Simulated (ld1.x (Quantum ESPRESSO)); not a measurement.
**Logarithmic derivatives: tantalum (Ta), TM**

Ta (Z = 73), norm-conserving Troullier–Martins (Kleinman–Bylander form), made with ld1.x (Quantum ESPRESSO) 7.5 (PBE, fully relativistic). Core [Kr] 4d10 4f14 5s2, reference 5p6 5d3 6s1.5 6p0 (charge +0.5). Waves: 5p (bound): rc 2.10 bohr; 5d (bound): rc 2.40 bohr; 5f channel at 0.4 Ry: rc 1.85 bohr; 6s (bound): rc 2.20 bohr. Local part: the s channel. Core correction: Bessel-smoothed model core, default radius (core density twice the valence density).

Open shells are filled in proportion to 2j + 1 (rel_dist='average').

The phase is arctan(r·u′/u) with u = r·R(r), unwrapped; energies in Ry, scanned from -5 to 5 Ry. A pole is an energy at which the radial function vanishes at the test radius. The pseudo phase is shifted by a multiple of π to meet the all-electron one at the reference energy, and phase errors are pseudo minus all-electron; the curves can meet again beyond the range given. Levels narrower than the energy grid can be missing from the lists of poles.

```tsv
channel	radius (bohr)	reference energy (Ry)	poles, all-electron	poles, pseudo	unbroken range about the reference energy with phases within 0.05 rad	phase error 1 Ry above the reference energy (rad)
s	2.59	-0.62	2.37	1.38, 4.75	below 0.5	-0.045
p1/2	2.59	-3.61	-3.52, 3.67	-3.52	below -1.3	+0.013
p3/2	2.59	-2.97	-2.82, 4.32	-2.81	below -0.9	+0.015
d3/2	2.59	-0.54	0.19	0.23	below 1.4	+0.016
d5/2	2.59	-0.49	0.30	0.34	below 1.5	+0.015
f5/2	2.59	0.40	-2.13, 3.80	3.63	above -2.1	-0.027
f7/2	2.59	0.40	-1.98, 3.83	3.58	-1.9 to 1.5	-0.037
```

Phases in the f5/2 channel:

| E (Ry) | all-electron | pseudo |
| --- | --- | --- |
| -5.00 | 1.408 | -1.733 |
| -4.74 | 1.404 | -1.736 |
| -4.48 | 1.400 | -1.741 |
| -4.22 | 1.395 | -1.745 |
| -3.96 | 1.391 | -1.750 |
| -3.70 | 1.385 | -1.755 |
| -3.44 | 1.379 | -1.760 |
| -3.18 | 1.372 | -1.766 |
| -2.92 | 1.365 | -1.773 |
| -2.66 | 1.355 | -1.780 |
| -2.40 | 1.341 | -1.789 |
| -2.14 | -1.509 | -1.798 |
| -1.88 | -1.797 | -1.808 |
| -1.62 | -1.815 | -1.820 |
| -1.36 | -1.831 | -1.834 |
| -1.10 | -1.848 | -1.851 |
| -0.84 | -1.868 | -1.870 |
| -0.58 | -1.892 | -1.894 |
| -0.32 | -1.922 | -1.923 |
| -0.06 | -1.961 | -1.961 |
| 0.20 | -2.012 | -2.012 |
| 0.46 | -2.084 | -2.084 |
| 0.72 | -2.192 | -2.192 |
| 0.98 | -2.366 | -2.370 |
| 1.24 | -2.672 | -2.686 |
| 1.50 | -3.178 | -3.215 |
| 1.76 | -3.738 | -3.784 |
| 2.02 | -4.112 | -4.150 |
| 2.28 | -4.324 | -4.355 |
| 2.54 | -4.453 | -4.479 |
| 2.80 | -4.538 | -4.561 |
| 3.06 | -4.599 | -4.621 |
| 3.32 | -4.646 | -4.667 |
| 3.58 | -4.684 | -4.705 |
| 3.84 | -4.717 | -4.739 |
| 4.10 | -4.747 | -4.769 |
| 4.36 | -4.775 | -4.799 |
| 4.62 | -4.804 | -4.829 |
| 4.88 | -4.834 | -4.862 |

Time and hardware: the calculation behind this took 2.9 s of wall time on one thread (processor not recorded).
